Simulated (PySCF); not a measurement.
Ga2(mu-Cl)2(F)4 (Cl2F4Ga2), SMILES [Ga]([Cl])([F])[F].[Cl][Ga]([F])[F] (of the two monomers; the molecule is their bridged dimer), neutral, multiplicity 1. Atoms are numbered in the order given.

```xyz
8

Ga     0.0000     0.0000     1.6092
Ga     0.0000     0.0000    -1.6092
Cl     0.0000     1.6645     0.0000
F      1.5236     0.0000     2.4344
F     -1.5236     0.0000     2.4344
Cl     0.0000    -1.6645     0.0000
F      1.5236     0.0000    -2.4344
F     -1.5236     0.0000    -2.4344
```

Coordinates come from a PBE0-D3(BJ)/def2-SVP optimisation. The isomer is the one that the SMILES or the coordinates give; other isomers of the formula were not compared.

All values below come from r2SCAN/def2-TZVP (PySCF).

ESP charges are fitted to the potential on shells at 1.4 to 2.0 van der Waals radii. Atomic charges (e):

| atom | ESP fit | Löwdin |
|---|---|---|
| Ga1 | 0.86 | -0.33 |
| Ga2 | 0.86 | -0.33 |
| Cl3 | -0.13 | 0.49 |
| F4 | -0.37 | -0.08 |
| F5 | -0.37 | -0.08 |
| Cl6 | -0.13 | 0.49 |
| F7 | -0.37 | -0.08 |
| F8 | -0.37 | -0.08 |
